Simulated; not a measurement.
NbO (SMILES [O]=[Nb]), quartet, geometry from GFN2-xTB (such geometries of metal compounds can be far from the true shape) (core potentials on Nb).

Input for the program:
Input:
```yaml
crystal:
  periodic: [false, false, false]
  atoms:
    - {symbol: Nb, position_ang: [-0.00000000, -0.00000000, -0.28078053]}
    - {symbol: O, position_ang: [0.00000000, 0.00000000, 1.43900022]}
basis:
  gaussian:
    orbitals: def2-TZVP
hamiltonian:
  xc: cam_b3lyp
magnetization: {spin_polarized: true, initial_magnetization: 3}
accuracy: high
```

Q: Predict the <S^2> from CAM-B3LYP/def2-TZVP.

A: 3.768

Q: Predict the number of basis functions from CAM-B3LYP/def2-TZVP.

A: 71

Q: Predict the total energy from CAM-B3LYP/def2-TZVP.

A: -132.1226 Eh
